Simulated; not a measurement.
Reactions of C3H7BS, SMILES `CBC(C)=S`.

Program: an electronic-structure code. Geometries: PBE0-D4/def2-TZVP. ΔE: electronic, gas phase. CCSD(T)/CBS adds triple-zeta CCSD(T) − MP2 to the extrapolated MP2 energy (def2 sets, frozen cores). This one scheme is used for every species. DFT in def2-TZVPP. For Ge, Se outer-core shells are correlated without core-valence functions, which leaves a few kJ/mol of doubt a bond. Scalar relativity is left out up to krypton. Each species was taken in one conformer, which may not be the lowest. Close contacts that the SMILES don't draw, and that count in the energies: S···B 2.24 Å in `CBC(C)=S`; S···B 2.13 Å in `BC(C)=S`.

```
                                                              reaction  PBE0-D4 (kJ/mol)  ωB97X-V (kJ/mol)  CCSD/CBS(def2) (kJ/mol)  CCSD(T)/CBS(def2) (kJ/mol)
                 `CBC(C)=S` + `[CH3][AlH2]` → `CB[CH2][AlH2]` + `CC=S`                 1                -9                      -13                          -9
                               `CBC(C)=S` + `NCCN` → `CNCCN` + `CBC=S`                63                56                       55                          57
`CBC(C)=S` + `[SiH3][GeH2][Cl]` → `[CH3][GeH]([SiH3])[Cl]` + `BC(C)=S`                 3                 3                        2                           1
                               `CBC(C)=S` + `CCF` → `CBC(C)F` + `CC=S`                41                26                       25                          31
       `CBC(C)=S` + `BS[SiH2][SiH2]C` → `BS[SiH2]BC` + `C[SiH2]C(C)=S`                65                50                       44                          49
                                 `CBC(C)=S` + `FCS` → `CBSCF` + `CC=S`               -59               -68                      -71                         -68
                               `CBC(C)=S` + `CCN` → `CBC(C)N` + `CC=S`                43                30                       26                          32
                               `CBC(C)=S` + `CCSS` → `CCSSC` + `CBC=S`                37                33                       30                          30
                         `CBC(C)=S` + `OC=[Se]` → `CBOC=[Se]` + `CC=S`               -79               -96                     -102                         -97
                       `CBC(C)=S` + `C[SiH2]N` → `CBN[SiH2]C` + `CC=S`               -96              -109                     -112                        -108
```

Largest T1 diagnostic: 0.019, for `BC(C)=S`.

Wall times of runs on species here (5 to 15 atoms): PBE0-D4/def2-TZVPP single point (25 runs), 1 to 6.5 s each; wB97X-V/def2-TZVPP single point (25 runs), 2.8 to 19 s each; PBE0-D4/def2-TZVP relaxation (25 runs), 4.3 s to 2 min each; PBE0-D4/def2-TZVP vibrational analysis (18 runs), 28 s to 3.6 min each; CCSD(T)/def2-TZVPP single point (25 runs), 6 s to 15 min each. They ran on 2 to 4 threads of various AMD EPYC, Arm Neoverse and Intel Xeon processors (where recorded). Some hosts were shared with other jobs. The program was a development build.
